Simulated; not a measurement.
Consider the substitution at a C–Sn bond: `C#[C][SnH]([CH3])[Cl]` + H₂Se → `C#C[SeH]` + `[CH3][SnH2][Cl]`.

Program: an electronic-structure code. Geometries: PBE0-D4/def2-TZVP. ΔE: electronic, gas phase. CCSD(T)/CBS adds triple-zeta CCSD(T) − MP2 to the extrapolated MP2 energy (def2 sets, frozen cores). Functionals use def2-TZVPP. Elements past krypton have def2 core potentials. For Se, Sn outer-core shells are correlated without core-valence functions, which leaves a few kJ/mol of doubt a bond. Scalar relativity is left out up to krypton. Each species was taken in one conformer, which may not be the lowest.

```json
{"level": "PBE-D4", "ΔE (kJ/mol)": "48.1"}
{"level": "CAM-B3LYP-D4", "ΔE (kJ/mol)": "57.3"}
```

(1) What does CCSD(T)/CBS give? (An estimate is asked.)

Largest T1 diagnostic among the species: 0.012.

Answers

(1) The program gave: +67.3 kJ/mol. The listed levels differ from it by -19.2, -10.0 kJ/mol.

From PBE to PBE0 (25 % exact exchange), in def2-TZVPP and without D4, ΔE moves by +4.5 kJ/mol. At CCSD(T), def2-SVP lies −3.1 kJ/mol from the extrapolated value and def2-TZVPP −1.9 kJ/mol.

CCSD(T)/CBS has its own doubt, a few kJ/mol and more with outer-core shells, so smaller differences from it don't rank the levels.

Wall times of runs on species here (3 to 10 atoms): PBE-D4/def2-TZVPP single point (4 runs), 0.8 to 2.5 s each; PBE0-D4/def2-TZVP vibrational analysis (4 runs), 4.5 s to 2.5 min each. They ran on 2 to 4 threads of AMD EPYC 7B13 or AMD EPYC 7R13 (where recorded). Some hosts were shared with other jobs. The program was a development build.
